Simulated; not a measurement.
Reaction (ligand exchange at a B–C bond): `C=CB(C)[SiH3]` + HCl → `CB([SiH3])Cl` + `C=C`

Isolated molecules relaxed with PBE0-D4/def2-TZVP; ΔE leaves out vibrations. CCSD(T)/CBS is the MP2 limit (def2-TZVPP, def2-QZVPP) plus CCSD(T) − MP2 in def2-TZVPP, frozen cores. This one scheme is used for every species. DFT in def2-TZVPP. B3LYP here is the variant with VWN-RPA as its local correlation; programs differ in this. One conformer a species, not always the lowest.

`C=CB(C)[SiH3]`:

Z-matrix (Å, degrees):
```
C
B 1 1.562
H 1 1.101 2 105.9
H 1 1.093 2 115.6 3 117.9
H 1 1.094 2 113.5 3 -114.5
C 2 1.548 1 122.4 3 -105.0
Si 2 2.029 1 118.7 3 76.2
C 6 1.337 2 122.2 1 -27.6
H 6 1.089 2 120.4 1 159.7
H 7 1.492 2 113.5 1 -154.5
H 7 1.492 2 112.8 1 -31.4
H 7 1.495 2 108.4 1 86.7
H 8 1.086 6 121.5 2 5.3
H 8 1.087 6 122.5 2 -172.9
```

HCl:

Z-matrix (Å, degrees):
```
Cl
H 1 1.279
```

`CB([SiH3])Cl`:

Z-matrix (Å, degrees):
```
C
B 1 1.552
H 1 1.095 2 111.1
H 1 1.099 2 107.6 3 -114.2
H 1 1.091 2 114.7 3 125.2
Si 2 2.026 1 124.7 3 45.7
Cl 2 1.759 1 119.5 3 -134.8
H 6 1.490 2 108.9 1 -113.3
H 6 1.489 2 110.6 1 128.1
H 6 1.490 2 112.4 1 6.5
```

`C=C`:

Z-matrix (Å, degrees):
```
C
C 1 1.323
H 1 1.085 2 121.7
H 1 1.085 2 121.7 3 -180.0
H 2 1.085 1 121.7 3 -0.0
H 2 1.085 1 121.7 3 -180.0
```

Problem. Is it downhill or uphill in electronic energy at CCSD(T)/CBS, and by how much? (Best estimate.)

Solution. Computed: Downhill: ΔE = -0.82 eV.

Problem. What do these levels give: r2SCAN-D4, B3LYP-D4, B2PLYP, PBE0, SCS-MP2/def2-TZVPP, CCSD/def2-TZVPP? (Best estimate.)

Solution. The calculation gave: r2SCAN-D4 -0.84, B3LYP-D4 -0.81, B2PLYP -0.85, PBE0 -0.84, SCS-MP2/def2-TZVPP -0.83, CCSD/def2-TZVPP -0.82 eV.

Largest T1 diagnostic among the species: 0.012.

In def2-TZVPP, CCSD(T) changes the Hartree–Fock value by +0.09 eV (the triples alone add +0.01 eV) and MP2 changes it by +0.08 eV. The D4 term adds +0.05 eV with B3LYP and +0.03 eV with PBE0; it sums over pairs of atoms, weighted by their polarisabilities, and B3LYP, whose exchange is more repulsive, gets the larger term.

Wall times of runs on species here (2 to 14 atoms): PBE0-D4/def2-TZVPP single point (4 runs), 0.2 to 6.5 s each; r2SCAN-D4/def2-TZVPP single point (4 runs), 0.6 to 8 s each; PBE0-D4/def2-TZVP relaxation (4 runs), 0.65 s to 4.2 min each; CCSD(T)/def2-TZVPP single point (4 runs), 0.25 s to 3.4 min each. They ran on 2 to 4 threads of AMD EPYC 7R13 or Arm Neoverse V1 (where recorded). Some hosts were shared, so the times are rough. The program was a development build.
